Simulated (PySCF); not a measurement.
Isomers of C6H10N2SSi.

All values: PBE0/pcSseg-1 (PySCF) at GFN2-xTB geometries, gas phase, one conformer each.

Question: Rank by LUMO energy, highest first.
A. `[CH3:1][c:2]1[cH:3][cH:4][c:5]([NH2:6])[c:7]([S:8][SiH3:9])[n:10]1` with C5–C7–S8–Si9 179°
B. `[NH2:1][CH2:2][c:3]1[cH:4][cH:5][cH:6][n:7][c:8]1[S:9][SiH3:10]` with H–N1–C2–C3 -66° and 175°, N1–C2–C3–C4 -22°, N7–C8–S9–Si10 0°
C. `[CH2:1]=[CH:2][CH2:3][c:4]1[cH:5][c:6]([S:7][SiH3:8])[n:9][nH:10]1` with C1–C2–C3–C4 117°, C2–C3–C4–C5 119°, C5–C6–S7–Si8 -179°

Answer: C (-0.21 eV), A (-0.98 eV), B (-1.16 eV).

Question: Rank by HOMO energy, highest first.
A. `[NH2:1][CH2:2][c:3]1[cH:4][cH:5][cH:6][n:7][c:8]1[S:9][SiH3:10]` with H–N1–C2–C3 -66° and 175°, N1–C2–C3–C4 -22°, N7–C8–S9–Si10 0°
B. `[CH2:1]=[CH:2][CH2:3][c:4]1[cH:5][c:6]([S:7][SiH3:8])[n:9][nH:10]1` with C1–C2–C3–C4 117°, C2–C3–C4–C5 119°, C5–C6–S7–Si8 -179°
C. `[CH2:1]=[CH:2][c:3]1[cH:4][c:5]([S:6][CH2:7][SiH3:8])[n:9][nH:10]1` with C1–C2–C3–C4 -179°, C4–C5–S6–C7 177°, C5–S6–C7–Si8 -76°

Answer: C (-5.99 eV), B (-6.26 eV), A (-6.57 eV).

Question: Rank by the highest Hirshfeld charge on any atom, highest value first.
A. `[CH2:1]=[CH:2][c:3]1[cH:4][c:5]([S:6][CH2:7][SiH3:8])[n:9][nH:10]1` with C1–C2–C3–C4 -179°, C4–C5–S6–C7 177°, C5–S6–C7–Si8 -76°
B. `[CH2:1]=[CH:2][c:3]1[cH:4][c:5]([S:6][SiH2:7][CH3:8])[n:9][nH:10]1` with C1–C2–C3–C4 178°, C4–C5–S6–Si7 -179°, C5–S6–Si7–C8 179°
C. `[CH2:1]=[CH:2][c:3]1[cH:4][c:5]([S:6][SiH3:7])[n:8][n:9]1[CH3:10]` with C1–C2–C3–C4 0°, C4–C5–S6–Si7 180°
D. `[NH2:1][CH2:2][c:3]1[cH:4][cH:5][cH:6][n:7][c:8]1[S:9][SiH3:10]` with H–N1–C2–C3 -66° and 175°, N1–C2–C3–C4 -22°, N7–C8–S9–Si10 0°

Answer: B (+0.311 e), A (+0.294 e), C (+0.271 e), D (+0.249 e).

All values together:

| SMILES | μ (D) | HOMO (eV) | LUMO (eV) | lowest IAO charge (e) | highest IAO charge (e) | lowest Hirshfeld charge (e) | highest Hirshfeld charge (e) |
| --- | --- | --- | --- | --- | --- | --- | --- |
| C=Cc1cc(S[SiH3])nn1C | 4.10 | -6.19 | -1.17 | -0.316 (C) | +0.564 (Si) | -0.114 (N) | +0.271 (Si) |
| C=Cc1cc(SC[SiH3])n[nH]1 | 2.57 | -5.99 | -1.15 | -0.621 (C) | +0.614 (Si) | -0.161 (C) | +0.294 (Si) |
| Cc1ccc(N)c(S[SiH3])n1 | 4.40 | -5.92 | -0.98 | -0.502 (N) | +0.597 (Si) | -0.189 (N) | +0.247 (Si) |
| C=CCc1cc(S[SiH3])n[nH]1 | 4.00 | -6.26 | -0.21 | -0.326 (C) | +0.565 (Si) | -0.124 (N) | +0.272 (Si) |
| NCc1cccnc1S[SiH3] | 3.43 | -6.57 | -1.16 | -0.576 (N) | +0.592 (Si) | -0.225 (N) | +0.249 (Si) |
| C=Cc1cc(S[SiH2]C)n[nH]1 | 2.63 | -6.24 | -1.17 | -0.726 (C) | +0.724 (Si) | -0.216 (C) | +0.311 (Si) |

Conformers: `[CH2:1]=[CH:2][c:3]1[cH:4][c:5]([S:6][SiH3:7])[n:8][n:9]1[CH3:10]` with C1–C2–C3–C4 0°, C4–C5–S6–Si7 180°; `[CH2:1]=[CH:2][c:3]1[cH:4][c:5]([S:6][CH2:7][SiH3:8])[n:9][nH:10]1` with C1–C2–C3–C4 -179°, C4–C5–S6–C7 177°, C5–S6–C7–Si8 -76°; `[CH3:1][c:2]1[cH:3][cH:4][c:5]([NH2:6])[c:7]([S:8][SiH3:9])[n:10]1` with C5–C7–S8–Si9 179°; `[CH2:1]=[CH:2][CH2:3][c:4]1[cH:5][c:6]([S:7][SiH3:8])[n:9][nH:10]1` with C1–C2–C3–C4 117°, C2–C3–C4–C5 119°, C5–C6–S7–Si8 -179°; `[NH2:1][CH2:2][c:3]1[cH:4][cH:5][cH:6][n:7][c:8]1[S:9][SiH3:10]` with H–N1–C2–C3 -66° and 175°, N1–C2–C3–C4 -22°, N7–C8–S9–Si10 0°; `[CH2:1]=[CH:2][c:3]1[cH:4][c:5]([S:6][SiH2:7][CH3:8])[n:9][nH:10]1` with C1–C2–C3–C4 178°, C4–C5–S6–Si7 -179°, C5–S6–Si7–C8 179°.

Run times: 6 timed runs behind this (PBE0/pcSseg-1 NMR shielding; inputs of 20 atoms) took 89 s to 2.2 min of wall time each (median 1.9 min), on one thread of Arm Neoverse N1 or Intel Xeon at 2.5 GHz. The hosts were shared with other jobs, which can slow a run.
